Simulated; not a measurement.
Og I, configuration [Rn] 5f14 6d10 7s2 7p4 7d2 (a chosen configuration; the ground configuration is not known).

Calculated with a radial shooting solver on a logarithmic mesh with Libxc functionals: scalar-relativistic Kohn-Sham, PBEsol, spin-polarised, spherical densities, finite nucleus; open shells are filled with parallel spins first (spin-orbit coupling, left out, can overturn this in heavy ions); Fermi nuclear charge, rms radius 6.14 fm (estimated from 0.836 A^(1/3) + 0.57 fm).

Energy parts (hartree):
part                        energy
total                  -54144.5104
kinetic                 75541.1158
electron-nucleus      -147740.6948
Hartree                 18799.2930
exchange-correlation     -744.2245

Orbitals (lengths in bohr, moments of r in powers of bohr; r(max) is where P^2 peaks; r(90%) holds 90 % of the orbital's charge):
[
 {"orbital": "1s up", "occ.": "1", "eigenvalue (hartree)": "-8181.456", "<r>": "0.008804", "r(max)": "0.004490", "r(90%)": "0.0170", "<r^2>": "0.0001153"},
 {"orbital": "1s down", "occ.": "1", "eigenvalue (hartree)": "-8181.455", "<r>": "0.008804", "r(max)": "0.004490", "r(90%)": "0.0170", "<r^2>": "0.0001153"},
 {"orbital": "2s up", "occ.": "1", "eigenvalue (hartree)": "-1713.197", "<r>": "0.03708", "r(max)": "0.03069", "r(90%)": "0.0591", "<r^2>": "0.001665"},
 {"orbital": "2s down", "occ.": "1", "eigenvalue (hartree)": "-1713.196", "<r>": "0.03708", "r(max)": "0.03069", "r(90%)": "0.0591", "<r^2>": "0.001665"},
 {"orbital": "2p up", "occ.": "3", "eigenvalue (hartree)": "-1232.610", "<r>": "0.03876", "r(max)": "0.02961", "r(90%)": "0.0640", "<r^2>": "0.001858"},
 {"orbital": "2p down", "occ.": "3", "eigenvalue (hartree)": "-1232.609", "<r>": "0.03876", "r(max)": "0.02961", "r(90%)": "0.0640", "<r^2>": "0.001858"},
 {"orbital": "3s up", "occ.": "1", "eigenvalue (hartree)": "-465.8210", "<r>": "0.09763", "r(max)": "0.09000", "r(90%)": "0.145", "<r^2>": "0.01098"},
 {"orbital": "3s down", "occ.": "1", "eigenvalue (hartree)": "-465.8203", "<r>": "0.09763", "r(max)": "0.09000", "r(90%)": "0.145", "<r^2>": "0.01098"},
 {"orbital": "3p up", "occ.": "3", "eigenvalue (hartree)": "-338.6039", "<r>": "0.1092", "r(max)": "0.1006", "r(90%)": "0.164", "<r^2>": "0.01390"},
 {"orbital": "3p down", "occ.": "3", "eigenvalue (hartree)": "-338.6032", "<r>": "0.1092", "r(max)": "0.1006", "r(90%)": "0.164", "<r^2>": "0.01390"},
 {"orbital": "3d up", "occ.": "5", "eigenvalue (hartree)": "-270.0071", "<r>": "0.1015", "r(max)": "0.08394", "r(90%)": "0.157", "<r^2>": "0.01203"},
 {"orbital": "3d down", "occ.": "5", "eigenvalue (hartree)": "-270.0064", "<r>": "0.1015", "r(max)": "0.08394", "r(90%)": "0.157", "<r^2>": "0.01203"},
 {"orbital": "4s up", "occ.": "1", "eigenvalue (hartree)": "-137.3841", "<r>": "0.2082", "r(max)": "0.2001", "r(90%)": "0.298", "<r^2>": "0.04899"},
 {"orbital": "4s down", "occ.": "1", "eigenvalue (hartree)": "-137.3831", "<r>": "0.2082", "r(max)": "0.2001", "r(90%)": "0.298", "<r^2>": "0.04899"},
 {"orbital": "4p up", "occ.": "3", "eigenvalue (hartree)": "-96.32980", "<r>": "0.2386", "r(max)": "0.2291", "r(90%)": "0.344", "<r^2>": "0.06466"},
 {"orbital": "4p down", "occ.": "3", "eigenvalue (hartree)": "-96.32880", "<r>": "0.2386", "r(max)": "0.2291", "r(90%)": "0.344", "<r^2>": "0.06466"},
 {"orbital": "4d up", "occ.": "5", "eigenvalue (hartree)": "-70.31280", "<r>": "0.2469", "r(max)": "0.2325", "r(90%)": "0.363", "<r^2>": "0.07001"},
 {"orbital": "4d down", "occ.": "5", "eigenvalue (hartree)": "-70.31174", "<r>": "0.2469", "r(max)": "0.2325", "r(90%)": "0.363", "<r^2>": "0.07001"},
 {"orbital": "4f up", "occ.": "7", "eigenvalue (hartree)": "-47.27075", "<r>": "0.2330", "r(max)": "0.1949", "r(90%)": "0.353", "<r^2>": "0.06241"},
 {"orbital": "4f down", "occ.": "7", "eigenvalue (hartree)": "-47.26974", "<r>": "0.2330", "r(max)": "0.1949", "r(90%)": "0.353", "<r^2>": "0.06241"},
 {"orbital": "5s up", "occ.": "1", "eigenvalue (hartree)": "-38.20625", "<r>": "0.4068", "r(max)": "0.3962", "r(90%)": "0.571", "<r^2>": "0.1851"},
 {"orbital": "5s down", "occ.": "1", "eigenvalue (hartree)": "-38.20436", "<r>": "0.4068", "r(max)": "0.3962", "r(90%)": "0.571", "<r^2>": "0.1851"},
 {"orbital": "5p up", "occ.": "3", "eigenvalue (hartree)": "-24.32934", "<r>": "0.4780", "r(max)": "0.4618", "r(90%)": "0.675", "<r^2>": "0.2563"},
 {"orbital": "5p down", "occ.": "3", "eigenvalue (hartree)": "-24.32757", "<r>": "0.4780", "r(max)": "0.4618", "r(90%)": "0.675", "<r^2>": "0.2563"},
 {"orbital": "5d up", "occ.": "5", "eigenvalue (hartree)": "-14.64203", "<r>": "0.5352", "r(max)": "0.5063", "r(90%)": "0.768", "<r^2>": "0.3239"},
 {"orbital": "5d down", "occ.": "5", "eigenvalue (hartree)": "-14.63993", "<r>": "0.5352", "r(max)": "0.5063", "r(90%)": "0.768", "<r^2>": "0.3239"},
 {"orbital": "6s up", "occ.": "1", "eigenvalue (hartree)": "-8.40412", "<r>": "0.8024", "r(max)": "0.7668", "r(90%)": "1.12", "<r^2>": "0.7159"},
 {"orbital": "6s down", "occ.": "1", "eigenvalue (hartree)": "-8.39947", "<r>": "0.8024", "r(max)": "0.7668", "r(90%)": "1.12", "<r^2>": "0.7159"},
 {"orbital": "5f up", "occ.": "7", "eigenvalue (hartree)": "-5.94195", "<r>": "0.6111", "r(max)": "0.5455", "r(90%)": "0.908", "<r^2>": "0.4303"},
 {"orbital": "5f down", "occ.": "7", "eigenvalue (hartree)": "-5.93918", "<r>": "0.6111", "r(max)": "0.5455", "r(90%)": "0.908", "<r^2>": "0.4302"},
 {"orbital": "6p up", "occ.": "3", "eigenvalue (hartree)": "-4.36710", "<r>": "0.9998", "r(max)": "0.9347", "r(90%)": "1.41", "<r^2>": "1.115"},
 {"orbital": "6p down", "occ.": "3", "eigenvalue (hartree)": "-4.36223", "<r>": "0.9993", "r(max)": "0.9348", "r(90%)": "1.41", "<r^2>": "1.113"},
 {"orbital": "6d up", "occ.": "5", "eigenvalue (hartree)": "-1.57588", "<r>": "1.297", "r(max)": "1.147", "r(90%)": "1.88", "<r^2>": "1.901"},
 {"orbital": "6d down", "occ.": "5", "eigenvalue (hartree)": "-1.56430", "<r>": "1.289", "r(max)": "1.146", "r(90%)": "1.87", "<r^2>": "1.877"},
 {"orbital": "7s up", "occ.": "1", "eigenvalue (hartree)": "-1.26379", "<r>": "1.773", "r(max)": "1.612", "r(90%)": "2.51", "<r^2>": "3.503"},
 {"orbital": "7s down", "occ.": "1", "eigenvalue (hartree)": "-1.22967", "<r>": "1.755", "r(max)": "1.602", "r(90%)": "2.49", "<r^2>": "3.431"},
 {"orbital": "7p up", "occ.": "3", "eigenvalue (hartree)": "-0.46490", "<r>": "2.522", "r(max)": "2.201", "r(90%)": "3.65", "<r^2>": "7.158"},
 {"orbital": "7p down", "occ.": "1", "eigenvalue (hartree)": "-0.40527", "<r>": "2.509", "r(max)": "2.176", "r(90%)": "3.65", "<r^2>": "7.107"},
 {"orbital": "7d up", "occ.": "2", "eigenvalue (hartree)": "-0.04925", "<r>": "5.138", "r(max)": "3.923", "r(90%)": "8.02", "<r^2>": "31.22"}
]

The highest occupied level is 7d up at -1.340 eV. The density falls to 0.001 e/bohr^3 at r = 5.45 bohr. The electron density at the nucleus is 7.173e+07 e/bohr^3 (large components only).

Timing: the run behind this took 0.4 s on one thread (processor not recorded).
